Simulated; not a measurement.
Gas-phase electronic energies from the program, PBE0-D4/def2-TZVP geometries. CBS: MP2 limit from def2 TZ/QZ plus the TZ coupled-cluster correction, frozen cores. DFT in def2-TZVPP. B3LYP here is the variant with VWN-RPA as its local correlation; programs differ in this. For Ga outer-core shells are correlated without core-valence functions, which leaves a few kJ/mol of doubt a bond. Scalar relativity is left out up to krypton. Each species was taken in one conformer, which may not be the lowest. Close contacts that the SMILES don't draw, and that count in the energies: Ga···Cl 2.80 Å in `ClC(Cl)[CH2][GaH2]`.

Reaction (formal exchange of groups at a Ga–C bond): `BN[CH2][GaH2]` + `CC(Cl)Cl` → `ClC(Cl)[CH2][GaH2]` + `BNC`

**Question.** Is it downhill or uphill in electronic energy at CCSD(T)/CBS, and by how much? (Best estimate.)

**Answer.** Computed: Downhill: ΔE = -18.0 kJ/mol.

**Question.** What do these levels give: LDA (SPW92), r2SCAN-D4, B3LYP-D4, ωB97X-V, PBE, r2SCAN0, LC-ωPBE, HF/def2-SVP, MP2/def2-TZVPP, CCSD(T)/def2-TZVPP, SCS-MP2/def2-QZVPP, CCSD/CBS(def2)? (Estimate.)

**Answer.** The calculation gave: LDA (SPW92) -20.6, r2SCAN-D4 -18.8, B3LYP-D4 -14.7, ωB97X-V -15.9, PBE -13.0, r2SCAN0 -17.2, LC-ωPBE -12.3, HF/def2-SVP -15.0, MP2/def2-TZVPP -21.1, CCSD(T)/def2-TZVPP -19.2, SCS-MP2/def2-QZVPP -16.9, CCSD/CBS(def2) -15.2 kJ/mol.

Largest T1 diagnostic among the species: 0.013.

At CCSD(T), def2-SVP lies −6.6 kJ/mol from the extrapolated value and def2-TZVPP −1.2 kJ/mol. Leaving LDA and LC-ωPBE aside and taking each functional with its dispersion term where it has one, the values, not all of them listed here, spread over 5.7 kJ/mol, from r2SCAN-D4 to CAM-B3LYP-D4. LDA lies −7.7 kJ/mol from PBE without D4. The D4 term adds −6.3 kJ/mol with B3LYP and −3.3 kJ/mol with PBE0; it sums over pairs of atoms, weighted by their polarisabilities, and B3LYP, whose exchange is more repulsive, gets the larger term.

Wall-clock times of runs on species here (8 to 11 atoms): LC-wPBE/def2-TZVPP single point (4 runs), 0.85 to 4.3 s each; CAM-B3LYP-D4/def2-TZVPP single point (4 runs), 0.9 to 7 s each; B3LYP-D4/def2-TZVPP single point (4 runs), 1.1 to 9.5 s each; wB97X-V/def2-TZVPP single point (4 runs), 2.5 to 14 s each; PBE0-D4/def2-TZVP relaxation (4 runs), 4.7 to 57 s each; PBE0-D4/def2-TZVP vibrational analysis (4 runs), 28 s to 4.3 min each. They ran on 2 to 4 threads of Arm Neoverse V1 or Arm Neoverse V2. The hosts were shared, so the times are rough. The program was a development build.
